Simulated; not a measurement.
All-electron atom: Sn4+ in [Ar] 3d10 4s1 4p6 4d10 5d1 (not the ground configuration).

Method: Dirac Kohn-Sham, BP86, spin-unpolarised, spherical densities, point nucleus; open shells fill j = l - 1/2 first; computed with a radial shooting solver on a logarithmic mesh with Libxc functionals.

Energy parts (eV):
part                       energy
total                 -167918.757
kinetic                176806.608
electron-nucleus      -405071.785
Hartree                 64820.735
exchange-correlation    -4474.315

Orbitals (lengths in bohr, moments of r in powers of bohr; r(90%) holds 90 % of the orbital's charge):
| orbital | occ. | eigenvalue (eV) | r(90%) | <r^2> |
|---|---|---|---|---|
| 1s1/2 | 2 | -29060.48 | 0.0522 | 0.001142 |
| 2s1/2 | 2 | -4434.597 | 0.194 | 0.01851 |
| 2p1/2 | 2 | -4146.284 | 0.173 | 0.01376 |
| 2p3/2 | 4 | -3915.481 | 0.181 | 0.01506 |
| 3s1/2 | 2 | -902.1211 | 0.499 | 0.1315 |
| 3p1/2 | 2 | -784.9715 | 0.496 | 0.1264 |
| 3p3/2 | 4 | -742.8063 | 0.512 | 0.1349 |
| 3d3/2 | 4 | -535.7044 | 0.493 | 0.1159 |
| 3d5/2 | 6 | -527.0008 | 0.497 | 0.1184 |
| 4s1/2 | 1 | -188.3898 | 1.17 | 0.7437 |
| 4p1/2 | 2 | -149.0544 | 1.25 | 0.8303 |
| 4p3/2 | 4 | -141.2305 | 1.29 | 0.8848 |
| 4d3/2 | 4 | -78.7398 | 1.56 | 1.229 |
| 4d5/2 | 6 | -77.5757 | 1.58 | 1.255 |
| 5d3/2 | 1 | -26.5068 | 4.22 | 9.674 |
| 5d5/2 | 0 | -26.3570 | 4.24 | 9.790 |

The highest occupied level is 5d3/2 at -26.507 eV. Summed over all electrons, <r^2> = 30.42 bohr^2, which gives a Langevin (diamagnetic) susceptibility term of -24.1 x 10^-6 cm^3/mol. The density falls to 0.001 e/bohr^3 at r = 3.97 bohr.

Time and hardware: the calculation behind this took 0.15 s on one thread (processor not recorded).
